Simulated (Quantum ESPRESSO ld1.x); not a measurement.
The run below uses ld1.x (Quantum ESPRESSO 7.5).

```
 &input
    zed=101.0,
    iswitch=1,
    rel=2,
    dft='PZ',
    config='[Rn] 5f10 6f1 7s0 6d0',
    rel_dist='energy',
    verbosity='high',
    lsmall=.true.,
    prefix='ld1',
    max_out_wfc=37,
    file_charge='ld1.rho',
 /
```

Command: `OMP_NUM_THREADS=1 ld1.x < ld1.in > ld1.out`

Output (excerpt):

```
     Program LD1 v.7.5 starts

     --------------------------- All-electron run ----------------------------

     dirac relativistic calculation

     atomic number is101.00
     dft =PZ   lsd =0 sic =0 latt =0  beta=0.20 tr2=1.0E-14
     Exchange-correlation= PZ
                           (   1   1   0   0   0   0   0)
     mesh =2153 r(mesh) =  99.57185 a.u. xmin = -8.00 dx = 0.00800
     1 Ry =  13.60569312 eV, c = 137.03599908

     n l j   nl                  e(Ry)          e(Ha)          e(eV)
     Spin orbit split results
     1 0 0.5 1S 1( 2.00)  -10745.239812535   -5372.619906267-146196.4354223
     2 0 0.5 2S 1( 2.00)   -2085.278575855   -1042.639287928 -28371.6603790
     2 1 0.5 2P 1( 2.00)   -2015.819274074   -1007.909637037 -27426.6184345
     2 1 1.5 2P 1( 4.00)   -1562.813969349    -781.406984675 -21263.1672753
     3 0 0.5 3S 1( 2.00)    -544.602165023    -272.301082511  -7409.6899314
     3 1 0.5 3P 1( 2.00)    -513.235200727    -256.617600364  -6982.9206410
     3 1 1.5 3P 1( 4.00)    -406.312794704    -203.156397352  -5528.1671967
     4 0 0.5 4S 1( 2.00)    -149.050863387     -74.525431694  -2027.9403070
     4 1 0.5 4P 1( 2.00)    -134.595988488     -67.297994244  -1831.2717150
     4 1 1.5 4P 1( 4.00)    -105.413279304     -52.706639652  -1434.2207293
     3 2 1.5 3D 1( 4.00)    -358.910967972    -179.455483986  -4883.2324887
     3 2 2.5 3D 1( 6.00)    -338.564717054    -169.282358527  -4606.4076425
     5 0 0.5 5S 1( 2.00)     -37.782163745     -18.891081872   -514.0525254
     5 1 0.5 5P 1( 2.00)     -31.788281517     -15.894140758   -432.5016032
     5 1 1.5 5P 1( 4.00)     -24.086323534     -12.043161767   -327.7111265
     4 2 1.5 4D 1( 4.00)     -83.155315188     -41.577657594  -1131.3857000
     4 2 2.5 4D 1( 6.00)     -78.016630026     -39.008315013  -1061.4703266
     6 0 0.5 6S 1( 2.00)      -8.561294221      -4.280647110   -116.4823419
     5 2 1.5 5D 1( 4.00)     -15.442437978      -7.721218989   -210.1050722
     5 2 2.5 5D 1( 6.00)     -14.299849261      -7.149924631   -194.5593608
     4 3 2.5 4F 1( 6.00)     -48.660720207     -24.330360103   -662.0628263
     4 3 3.5 4F 1( 8.00)     -47.223899472     -23.611949736   -642.5138843
     6 1 0.5 6P 1( 2.00)      -6.664806367      -3.332403183    -90.6793101
     6 1 1.5 6P 1( 4.00)      -5.267748369      -2.633874185    -71.6713678
     5 3 2.5 5F 1( 6.00)      -4.671708428      -2.335854214    -63.5618312
     5 3 3.5 5F 1( 4.00)      -4.487299804      -2.243649902    -61.0528241
     6 3 2.5 6F 1( 1.00)      -1.386706506      -0.693353253    -18.8671032
     6 3 3.5 6F 1( 0.00)      -1.375670879      -0.687835440    -18.7169558
     7 0 0.5 7S 1( 0.00)      -2.840629892      -1.420314946    -38.6487386
     6 2 1.5 6D 1( 0.00)      -3.080988907      -1.540494453    -41.9189896
     6 2 2.5 6D 1( 0.00)      -2.949682938      -1.474841469    -40.1324809
     Averaged results
     1 0     1S 1( 2.00)  -10745.239812535   -5372.619906267-146196.4354223
     2 0     2S 1( 2.00)   -2085.278575855   -1042.639287928 -28371.6603790
     2 1     2P 1( 6.00)   -1713.815737591    -856.907868795 -23317.6509950
     3 0     3S 1( 2.00)    -544.602165023    -272.301082511  -7409.6899314
     3 1     3P 1( 6.00)    -441.953596712    -220.976798356  -6013.0850115
     4 0     4S 1( 2.00)    -149.050863387     -74.525431694  -2027.9403070
     4 1     4P 1( 6.00)    -115.140849032     -57.570424516  -1566.5710578
     3 2     3D 1(10.00)    -346.703217421    -173.351608711  -4717.1375810
     5 0     5S 1( 2.00)     -37.782163745     -18.891081872   -514.0525254
     5 1     5P 1( 6.00)     -26.653642862     -13.326821431   -362.6412854
     4 2     4D 1(10.00)     -80.072104091     -40.036052045  -1089.4364760
     6 0     6S 1( 2.00)      -8.561294221      -4.280647110   -116.4823419
     5 2     5D 1(10.00)     -14.756884748      -7.378442374   -200.7776453
     4 3     4F 1(14.00)     -47.839679787     -23.919839893   -650.8920023
     6 1     6P 1( 6.00)      -5.733434368      -2.866717184    -78.0073486
     5 3     5F 1(10.00)      -4.566332071      -2.283166036    -62.1281129
     6 3     6F 1( 1.00)      -1.380400433      -0.690200217    -18.7813047
     7 0     7S 1( 0.00)      -2.840629892      -1.420314946    -38.6487386
     6 2     6D 1( 0.00)      -3.002205326      -1.501102663    -40.8470844

     final scf error:  1.4E-15 reached in  31 iterations

     Etot =  -71671.760240 Ry,  -35835.880120 Ha, -975143.975405 eV

     Ekin =   93680.028017 Ry,   46840.014008 Ha, 1274581.712949 eV
     Encl = -190187.977530 Ry,  -95093.988765 Ha,-2587639.257951 eV
     Eh   =   25941.653978 Ry,   12970.826989 Ha,  352954.183123 eV
     Exc  =   -1105.464704 Ry,    -552.732352 Ha,  -15040.613525 eV
```

Run on one thread of a shared host, so times are rough (Intel(R) Xeon(R) Processor @ 2.60GHz): 0.8 s of CPU time, 0.82 s wall, 31 iterations on 2153 mesh points.
